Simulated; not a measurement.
Isoelectronic series with 48 electrons, all held in the configuration [Kr] 4d10 4f2, which need not be the ground one along the series. Calculated with a radial shooting solver on a logarithmic mesh with Libxc functionals: Dirac Kohn-Sham, BLYP, spin-unpolarised, spherical densities, finite nucleus; open shells are shared between the two j in proportion to 2j + 1; Fermi nuclear charge, rms radius of each element as measured or else 0.836 A^(1/3) + 0.57 fm. Total energies (hartree) and mean radii <r> (bohr) (* marks an orbital that is empty in some or all of the ions):

| ion | E (hartree) | 5p3/2* | 5p1/2* | 5s1/2* | 4f7/2 | 4f5/2 | 4d5/2 | 4d3/2 |
|---|---|---|---|---|---|---|---|---|
| Pa43+ | -26144.4331 | 0.5973 | 0.5571 | 0.5530 | 0.3069 | 0.3035 | 0.3311 | 0.3232 |
| Cm48+ | -29820.0616 | 0.5482 | 0.5064 | 0.5042 | 0.2818 | 0.2782 | 0.3059 | 0.2978 |
| Md53+ | -33841.3199 | 0.5064 | 0.4627 | 0.4619 | 0.2606 | 0.2569 | 0.2843 | 0.2759 |
| Sg58+ | -38247.6749 | 0.4703 | 0.4243 | 0.4247 | 0.2425 | 0.2387 | 0.2655 | 0.2569 |
| Rg63+ | -43090.2470 | 0.4387 | 0.3901 | 0.3915 | 0.2268 | 0.2228 | 0.2489 | 0.2401 |
| Lv68+ | -48437.6955 | 0.4109 | 0.3591 | 0.3616 | 0.2131 | 0.2089 | 0.2343 | 0.2252 |

Timing: 6 timed runs behind this took 0.11 to 0.12 s of wall time each (median 0.11 s), on one thread (processor not recorded).
